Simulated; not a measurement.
C₂H₆F₂MoN₂ (`C[N]=[Mo]([F])([F])=[N]C`), relaxed with RKS PBE-D4/def2-SVP in the Gaussian-basis code of the program from a rough embedded geometry. The force threshold is 0.03 eV/Å; the program also tests the step.

The species carries charge 0 and has multiplicity 1. Mo takes the def2 core potential.

Start:

```xyz
13

C    -0.414    0.661    2.048
N    -0.555    1.296    0.699
Mo    0.737    0.941   -0.675
F     0.306    1.846   -2.280
F     2.538    1.558   -0.046
N     0.834   -0.935   -0.961
C    -0.334   -1.656   -1.372
H    -1.264    0.079    2.241
H    -0.353    1.547    2.801
H     0.490    0.098    2.060
H    -0.175   -2.114   -2.364
H    -1.186   -0.929   -1.461
H    -0.623   -2.393   -0.690
```

| step | energy (eV) | largest force (eV/Å) | largest move (Å) |
| --- | --- | --- | --- |
| 1 | -12424.7907 | 4.391 | 0.000 |
| 2 | -12426.3460 | 1.481 | 0.195 |
| 3 | -12426.7017 | 1.241 | 0.191 |
| 4 | -12426.9733 | 0.653 | 0.200 |
| 5 | -12427.1465 | 0.537 | 0.193 |
| 6 | -12427.2297 | 0.220 | 0.200 |
| 7 | -12427.2886 | 0.047 | 0.185 |
| 8 | -12427.2939 | 0.020 | 0.078 |
| 9 (rejected) | -12427.2900 | 0.326 | 0.195 |
| 10 | -12427.2969 | 0.057 | 0.095 |
| 11 | -12427.2982 | 0.146 | 0.098 |
| 12 | -12427.3008 | 0.078 | 0.042 |
| 13 | -12427.3026 | 0.110 | 0.077 |
| 14 | -12427.3041 | 0.182 | 0.124 |
| 15 | -12427.3066 | 0.068 | 0.006 |
| 16 | -12427.3079 | 0.008 | 0.050 |
| 17 (rejected) | -12427.3066 | 0.188 | 0.144 |
| 18 | -12427.3090 | 0.031 | 0.070 |
| 19 (rejected) | -12427.3087 | 0.128 | 0.098 |
| 20 | -12427.3097 | 0.025 | 0.047 |
| 21 | -12427.3102 | 0.035 | 0.049 |
| 22 | -12427.3104 | 0.061 | 0.052 |
| 23 | -12427.3106 | 0.037 | 0.011 |
| 24 | -12427.3109 | 0.014 | 0.031 |

End:

```xyz
13

C    -0.333    0.710    2.132
N     0.321    1.115    0.935
Mo    0.863    1.054   -0.716
F     0.051    2.485   -1.630
F     2.741    0.925   -0.687
N     0.250   -0.419   -1.408
C    -0.444   -1.658   -1.488
H    -0.926   -0.222    1.994
H    -1.025    1.506    2.487
H     0.410    0.528    2.941
H     0.234   -2.461   -1.856
H    -1.294   -1.585   -2.203
H    -0.850   -1.979   -0.502
```

It took 73 s on 2 threads of an AMD EPYC 7R13 on a shared host, with 0.24 GiB of host memory at the peak.
